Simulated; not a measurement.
The numbers below are computed, except where a source is named.
Species: Hs IV. Configuration: [Hg] 5f14 6p5.75 6d4 7s1.25 (fractional occupations, a model configuration). Code: a radial shooting solver on a logarithmic mesh with Libxc functionals. Model: scalar-relativistic Kohn-Sham, SCAN, spin-unpolarised, spherical densities, finite nucleus; meta-GGA in the generalised Kohn-Sham scheme; Fermi nuclear charge, rms radius 5.97 fm (estimated from 0.836 A^(1/3) + 0.57 fm).

Normalised radial functions P(r) = r R(r), r in bohr:

```
   r/bohr * 6d (the largest magnitude, 0.825, reaches the edge; | marks zero)
0.0004642                             *
0.0006291                             *
0.0008595                             *
 0.001165                             *
 0.001579                             *
 0.002157                             *
 0.002923                             *
 0.003961                             *
 0.005412                             *
 0.007334                             *
  0.00994                             *
  0.01347                             |*
   0.0184                             |*
  0.02494                             | *
   0.0338                             |  *
  0.04618                             |    *
  0.06259                             |      *
  0.08482                             |     *
   0.1159                             | *
    0.157                        *    |
   0.2128                    *        |
   0.2908                          *  |
   0.3941                             |       *
   0.5341                             |            *
   0.7296                             |  *
   0.9889              *              |
     1.34  *                          |
    1.831   *                         |
    2.481            *                |
    3.363                      *      |
    4.594                           * |
    6.226                             *
```

6d: eigenvalue -35.169 eV, 3 radial nodes at r = 0.125, 0.319, 0.765 bohr, <r> = 1.79 bohr, 90 % of the charge inside 2.63 bohr.

Run time: the run behind this took 0.23 s of wall time on one thread (processor not recorded).
